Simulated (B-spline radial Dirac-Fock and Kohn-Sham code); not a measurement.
## Binding energies of Pa³⁰⁺ at several levels of theory

System: protactinium as Pa³⁰⁺, configuration [Kr] 4d10 4f14 5s1.

The density-functional columns are spherical, spin-unpolarised Dirac-Kohn-Sham results without Breit or QED terms: −ε is minus the orbital energy of the initial state and ΔSCF the difference of two total energies. The reference in the last column comes from relaxed Dirac-Fock hole states (ΔSCF) with Breit and QED corrections and a finite nucleus. All numbers are from a radial finite-basis atomic code, in eV; a selection of levels is shown. For the 1s level of heavy atoms much of the gap between ΔSCF and the reference is the Breit and QED part, -707.7 eV here; for other levels the error of the functional can be larger.

```
     level    LDA −ε  LDA ΔSCF  Dirac-Fock
    K (1s)  113428.3  114201.6    113497.0
   L1 (2s)   21800.4   21961.5     21997.9
L2 (2p1/2)   21074.9   21281.4     21201.0
L3 (2p3/2)   17449.9   17614.5     17614.6
   M1 (3s)    6103.3    6161.8      6228.5
M2 (3p1/2)    5768.4    5831.0      5869.6
M3 (3p3/2)    4933.0    4988.5      5035.7
M4 (3d3/2)    4391.7    4456.4      4470.8
M5 (3d5/2)    4220.6    4282.8      4302.5
N2 (4p1/2)    1989.2    2021.3      2051.9
N3 (4p3/2)    1767.3    1797.2      1829.2
N4 (4d3/2)    1522.0    1552.1      1570.0
N5 (4d5/2)    1480.2    1509.7      1528.3
N6 (4f5/2)    1158.0    1188.6      1187.8
N7 (4f7/2)    1146.8    1177.2      1177.2
   O1 (5s)    1025.3    1043.4      1033.0
```

For the outermost level NIST gives 1060 ± 50 eV (theoretical); the differences from it are LDA −ε -34.68, LDA ΔSCF -16.64, Dirac-Fock -26.99 eV.

Values without a named source are computed, but for edge energies of neutral atoms, which are taken from tables.
